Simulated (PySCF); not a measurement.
**Electron correlation in Sg¹⁰⁴⁺ (seaborgium, charge +104)**

1s2, closed-shell 1S. Computed with PySCF 2.14 in an uncontracted even-tempered set (15 s from 450 bohr⁻², ratio 2.2; 7 p from 670 bohr⁻², ratio 2.4; 4 d from 2000 bohr⁻², ratio 2.4; 3 f from 3000 bohr⁻², ratio 2.4; 3 g from 4500 bohr⁻², ratio 2.4), with no relativity, point nucleus. Frozen: nothing; 2 electrons correlated; the 11 highest virtual orbitals of each spin left out.

With two correlated electrons CCSD is exact within the correlated space (frozen core and kept virtual orbitals).

```csv
level,correlation energy (mhartree)
CCSD,-45.87
```

Diagnostics: T1 = 1.9e-07, D1 = 0.0000, largest double amplitude 0.000.

Problem. Is a single reference adequate?

Solution. Yes, within this model without spin-orbit coupling: T1 lies below 0.03 and no double amplitude reaches 0.07.

At this charge a non-relativistic calculation is a model, useful for the Z dependence of the correlation energy.
